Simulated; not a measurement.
A set of 12 reactions (group exchange), with CCSD(T)/CBS values in kJ/mol:

```json
{"reaction": "`[CH3][Al]([Cl])[O][SiH3]` + SiH₄ → `[CH3][Al]([SiH3])[O][SiH3]` + HCl", "ΔE": "167.2"}
{"reaction": "`[OH][AlH][BH][SeH]` + `C[O][GeH2][CH3]` → `C[O][GeH]([CH3])[SeH]` + `[BH2][AlH][OH]`", "ΔE": "44.3"}
{"reaction": "`C[CH](C)[Ga]([F])[CH](C)C` + `CCC` → `C[CH](C)[Ga]([CH](C)C)[CH](C)C` + H–F", "ΔE": "137.7"}
{"reaction": "`C[CH](F)[SnH2][F]` + CH₄ → `[CH3][SnH2][F]` + `CCF`", "ΔE": "-21.2"}
{"reaction": "`C#C[O][Zn][CH3]` + `CCl` → `[CH3][Zn][CH2]Cl` + `C#CO`", "ΔE": "105.5"}
{"reaction": "`[Cl][SbH2]` + `CCC` → `C[CH](C)[SbH2]` + HCl", "ΔE": "83.8"}
{"reaction": "`C[SiH](O)C=O` + `NC(=O)C=O` → `C[SiH](O)C(N)=O` + `O=CC=O`", "ΔE": "-0.1"}
{"reaction": "`CBSCN` + `CCC(C)=O` → `CCC(=O)CC` + `BSCN`", "ΔE": "56.4"}
{"reaction": "`CBC[SeH]` + `[AlH3]` → `[AlH2][BH]C[SeH]` + CH₄", "ΔE": "31.6"}
{"reaction": "`[CH3][SnH]([F])[SiH2]F` + `C=COC(C)=O` → `CC(=O)O[SiH2]F` + `C=[CH][SnH]([CH3])[F]`", "ΔE": "-144.2"}
{"reaction": "`FC1N=C1[TeH]` + `C[CH2][AlH2]` → `C[CH2][AlH][TeH]` + `FC1C=N1`", "ΔE": "-146.3"}
{"reaction": "`[CH3][Ga]([NH2])[OH]` + `CF` → `[CH3][Ga]([NH2])[CH2]F` + H₂O", "ΔE": "87.8"}
```

Gas-phase electronic energies from the program, PBE0-D4/def2-TZVP geometries. CBS: MP2 limit from def2 TZ/QZ plus the TZ coupled-cluster correction, frozen cores. This one scheme is used for every species. DFT in def2-TZVPP. B3LYP here is the variant with VWN-RPA as its local correlation; programs differ in this. Elements past krypton have def2 core potentials. For Ga, Ge, Sb, Se, Sn, Te outer-core shells are correlated without core-valence functions, which leaves a few kJ/mol of doubt a bond. Scalar relativity is left out up to krypton. One conformer a species, not always the lowest. Close contacts that the SMILES don't draw, and that count in the energies: Se···B 2.35 Å in `CBC[SeH]`; Se···Al 2.75 Å in `[AlH2][BH]C[SeH]`.

Problem. Give the mean, mean absolute and largest difference (level minus CCSD(T)/CBS, kJ/mol) for: PBE-D4, r2SCAN-D4, PBE0-D4, ωB97X-V, PBE, r2SCAN, PBE0, B3LYP, HF/def2-TZVPP, CCSD/def2-TZVPP, CCSD(T)/def2-TZVPP, HF/def2-QZVPP, MP2/def2-QZVPP, MP2/CBS(def2). (Best estimate.)

Solution. The program gave:
| level | mean | mean absolute | largest |
| --- | --- | --- | --- |
| PBE-D4 | 4.1 | 10.5 | 39.4 |
| r2SCAN-D4 | 6.7 | 6.9 | 20.6 |
| PBE0-D4 | 2.4 | 6.2 | 28.5 |
| ωB97X-V | 3.8 | 5.3 | 16.7 |
| PBE | 6.8 | 12.3 | 41.8 |
| r2SCAN | 7.6 | 7.8 | 24.5 |
| PBE0 | 4.9 | 8.1 | 30.5 |
| B3LYP | 9.9 | 10.2 | 37.0 |
| HF/def2-TZVPP | 9.1 | 16.8 | 50.0 |
| CCSD/def2-TZVPP | 0.4 | 2.7 | 5.3 |
| CCSD(T)/def2-TZVPP | -0.1 | 2.2 | -7.4 |
| HF/def2-QZVPP | 9.7 | 17.6 | 51.8 |
| MP2/def2-QZVPP | 0.5 | 4.8 | 11.1 |
| MP2/CBS(def2) | 0.3 | 4.1 | 11.1 |

The largest T1 diagnostic in the set is 0.016, for `NC(=O)C=O` (customary mark 0.02).

CCSD(T)/CBS is a level of theory with its own doubt, and the functionals carry their triple-zeta basis error, so these figures describe this set and don't rank the functionals.

Wall times of runs on species here (2 to 31 atoms): PBE-D4/def2-TZVPP single point (45 runs), 0.2 to 12 s each on 2 to 11 threads, plus one NVIDIA H100 GPU for 5 of the runs; r2SCAN-D4/def2-TZVPP single point (45 runs), 0.45 to 13 s each on 2 to 11 threads, plus one NVIDIA H100 GPU for 5 of the runs; wB97X-V/def2-TZVPP single point (45 runs), 0.4 to 15 s each on 2 to 11 threads, plus one NVIDIA H100 GPU for 5 of the runs; MP2/def2-QZVPP single point (32 runs), 3.1 to 44 s each on 2 to 11 threads, plus one NVIDIA H100 GPU for 6 of the runs; PBE0-D4/def2-TZVP relaxation (45 runs), 0.65 s to 3.7 min each on 2 to 11 threads, plus one NVIDIA H100 GPU for 7 of the runs; PBE0-D4/def2-TZVP vibrational analysis (34 runs), 0.8 s to 4.9 min each on 2 to 4 threads, plus one NVIDIA H100 GPU for 2 of the runs. They ran on various AMD EPYC, Arm Neoverse and Intel Xeon processors (where recorded). Some hosts and some GPUs were shared, and the program was a development build.
